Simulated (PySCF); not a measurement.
1-bromobuta-1,2-diene (C4H5Br), SMILES CC=C=CBr. Atoms are numbered in the order given.

```xyz
10

C     -3.3974     0.0934    -0.3205
C     -2.2583    -0.8732    -0.2228
C     -1.0121    -0.6125    -0.5357
C      0.2267    -0.3474    -0.8456
Br     1.4741     0.3373     0.4076
H     -3.0667     1.0729    -0.6907
H     -4.1772    -0.2933    -0.9966
H     -3.8689     0.2327     0.6659
H     -2.4883    -1.8845     0.1417
H      0.6532    -0.4958    -1.8407
```
Charge 0, spin multiplicity 1.

Coordinates come from a PBE0-D3(BJ)/def2-SVP optimisation.

Calculation: HF/def2-TZVP in PySCF.

ESP charges are fitted to the potential on shells at 1.4 to 2.0 van der Waals radii. Atomic charges (e):

```json
[
 {"atom": "C1", "ESP fit": "-0.39", "Löwdin": "-0.26", "Mulliken": "-0.26", "IAO": "-0.35", "meta-Löwdin": "-0.27"},
 {"atom": "C2", "ESP fit": "0.03", "Löwdin": "-0.16", "Mulliken": "-0.13", "IAO": "-0.13", "meta-Löwdin": "-0.10"},
 {"atom": "C3", "ESP fit": "-0.08", "Löwdin": "-0.10", "Mulliken": "___", "IAO": "0.00", "meta-Löwdin": "0.00"},
 {"atom": "C4", "ESP fit": "-0.23", "Löwdin": "-0.42", "Mulliken": "-0.19", "IAO": "-0.25", "meta-Löwdin": "-0.18"},
 {"atom": "Br5", "ESP fit": "-0.08", "Löwdin": "0.29", "Mulliken": "-0.07", "IAO": "0.00", "meta-Löwdin": "-0.04"},
 {"atom": "H6", "ESP fit": "0.16", "Löwdin": "0.12", "Mulliken": "___", "IAO": "0.14", "meta-Löwdin": "0.11"},
 {"atom": "H7", "ESP fit": "0.11", "Löwdin": "0.12", "Mulliken": "___", "IAO": "0.13", "meta-Löwdin": "0.11"},
 {"atom": "H8", "ESP fit": "0.13", "Löwdin": "0.12", "Mulliken": "___", "IAO": "0.14", "meta-Löwdin": "0.11"},
 {"atom": "H9", "ESP fit": "0.12", "Löwdin": "0.15", "Mulliken": "___", "IAO": "0.16", "meta-Löwdin": "0.13"},
 {"atom": "H10", "ESP fit": "0.22", "Löwdin": "0.14", "Mulliken": "___", "IAO": "0.17", "meta-Löwdin": "0.14"}
]
```

Complete the blanks. (The exact figures need the calculation; the answer reports its results.)


- C3, Mulliken: -0.02
- H6, Mulliken: 0.13
- H7, Mulliken: 0.12
- H8, Mulliken: 0.12
- H9, Mulliken: 0.14
- H10, Mulliken: 0.17

Computed Mayer and Wiberg (Löwdin basis) orders of the bonds:
```json
[
 {"bond": "C1–C2", "Mayer": "0.94", "Wiberg": "1.28"},
 {"bond": "C2–C3", "Mayer": "1.95", "Wiberg": "2.02"},
 {"bond": "C3–C4", "Mayer": "1.92", "Wiberg": "2.13"},
 {"bond": "C4–Br5", "Mayer": "1.08", "Wiberg": "1.57"},
 {"bond": "C1–H6", "Mayer": "0.99", "Wiberg": "0.90"},
 {"bond": "C1–H7", "Mayer": "0.98", "Wiberg": "0.90"},
 {"bond": "C1–H8", "Mayer": "0.97", "Wiberg": "0.90"},
 {"bond": "C2–H9", "Mayer": "0.94", "Wiberg": "0.82"},
 {"bond": "C4–H10", "Mayer": "0.94", "Wiberg": "0.86"}
]
```
